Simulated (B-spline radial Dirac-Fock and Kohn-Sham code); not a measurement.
**The L2-M45M45 Auger spectrum of At⁵¹⁺**

System: At⁵¹⁺ in the configuration [Ar] 3d10 4s2 4p4.

Model: Dirac-Fock energy differences between relaxed states, corrected for Breit and QED terms. Program: a radial finite-basis atomic code. The two-hole levels come from diagonalising the Coulomb interaction among the jj configurations; intensities are independent-particle Coulomb rates. Kinetic energies are from the vacuum level. Electron correlation is not included. Open outer shells are spectators and are not coupled to the holes.

| kinetic energy (eV) | J | leading jj holes (weight) | leading LS term (weight) | intensity (%) |
| --- | --- | --- | --- | --- |
| 8256.1 | 0 | M4M4 (0.99) | ³P0 (0.53) | 2.0 |
| 8285.0 | 2 | M4M4 (1.00) | ³F2 (0.62) | 17.2 |
| 8401.8 | 4 | M4M5 (1.00) | ¹G4 (0.85) | 67.8 |
| 8403.1 | 1 | M4M5 (1.00) | ³P1 (1.00) | 1.1 |
| 8408.5 | 2 | M4M5 (1.00) | ³P2 (0.51) | 1.3 |
| 8420.2 | 3 | M4M5 (1.00) | ³F3 (1.00) | 8.4 |
| 8510.9 | 0 | M5M5 (0.99) | ¹S0 (0.53) | 0.2 |
| 8535.1 | 2 | M5M5 (1.00) | ¹D2 (0.49) | 1.6 |
| 8545.5 | 4 | M5M5 (1.00) | ³F4 (0.85) | 0.5 |

The strongest line, by its leading LS label ¹G4, lies at 8401.8 eV. The mean weight of the leading component is 1.00 in jj and 0.71 in LS coupling, so jj labels describe these levels better.

Values without a named source are computed, but for edge energies of neutral atoms, which are taken from tables.
